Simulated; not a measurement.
Species: H2AlO, SMILES `[OH][AlH-]` (charge -1, multiplicity 3).

Problem. Give a relaxed geometry from B3LYP-D3(BJ)/def2-TZVPD run with an electronic-structure code.

Solution. Several could match; the one computed here: the end point of this relaxation (other conformers can exist; outside a Z-matrix the atoms follow the SMILES, hydrogens last).
Cartesian coordinates (Å) in one orientation:
```xyz
4

O     -0.985     0.133     0.395
Al     0.629     0.591    -0.218
H     -1.511    -0.308    -0.275
H      1.867    -0.416     0.098
```
